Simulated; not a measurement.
Reaction (formal exchange of groups at a B–Si bond): `C[SiH](F)B[SiH3]` + `BO` → `OBB[SiH3]` + `C[SiH2]F`

Calculated with an electronic-structure code (gas phase, PBE0-D4/def2-TZVP geometries, no zero-point term in ΔE). CCSD(T)/CBS adds triple-zeta CCSD(T) − MP2 to the extrapolated MP2 energy (def2 sets, frozen cores). This one scheme is used for every species. Each species was taken in one conformer, which may not be the lowest.

| species | CCSD(T)/CBS(def2) energy (Eh) |
| --- | --- |
| `C[SiH](F)B[SiH3]` | -745.64129 |
| `BO` | -101.80414 |
| `OBB[SiH3]` | -417.44314 |
| `C[SiH2]F` | -430.00374 |

(1) Work out ΔE.

Largest T1 diagnostic among the species: 0.014.

## Answers

(1) ΔE = (-417.44314) + (-430.00374) − (-745.64129) − (-101.80414) = -0.00145 Eh = -0.9 kcal/mol.

In def2-TZVPP, CCSD(T) changes the Hartree–Fock value by +1.4 kcal/mol (the triples alone add +0.3 kcal/mol) and MP2 changes it by +1.2 kcal/mol. The D4 term adds +1.2 kcal/mol with B3LYP and +0.7 kcal/mol with PBE0; it sums over pairs of atoms, weighted by their polarisabilities, and B3LYP, whose exchange is more repulsive, gets the larger term. Leaving LDA and LC-ωPBE aside and taking each functional with its dispersion term where it has one, the values, not all of them listed here, spread over 1.9 kcal/mol, from B97M-V to revPBE-D4.

B3LYP here is the variant with VWN-RPA as its local correlation; programs differ in this.

Wall times of runs on species here (5 to 13 atoms): revPBE-D4/def2-TZVPP single point (4 runs), 0.55 to 2.4 s each; PBE0-D4/def2-TZVPP single point (4 runs), 0.65 to 3.1 s each; PBE0-D4/def2-TZVP relaxation (4 runs), 3.9 s to 1.9 min each; PBE0-D4/def2-TZVP vibrational analysis (4 runs), 13 s to 2.2 min each. They ran on 2 to 4 threads of AMD EPYC 7R13 or Arm Neoverse V1 (where recorded). Some hosts were shared, and the program was a development build.
